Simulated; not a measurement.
C3H12OSi2, SMILES CC[SiH2]C[SiH2]O.

The structure is a stationary point at B3LYP-D3(BJ)/def2-SVP. The structure was generated by enumeration, and PubChem lists no compound with its InChIKey, so it may never have been made. Other conformers were not sampled.

Two levels are set side by side: PBE/def2-SVPD and PBE0/def2-SVPD. Energy differences of separate SCF runs at the same geometry; the states with an electron removed or added have multiplicity 2 and 2. Differences are taken from unrounded values.

```csv
quantity,PBE
vertical ionisation energy (eV),9.37
vertical singlet–triplet gap (eV),6.02
```

Q: These are the PBE values. What does PBE0 give? (The exact figures need the calculation; the answer reports its results.)

A: 
| quantity | PBE0 | PBE minus PBE0 |
|---|---|---|
| vertical ionisation energy (eV) | 9.95 | -0.59 |
| vertical singlet–triplet gap (eV) | 6.63 | -0.61 |
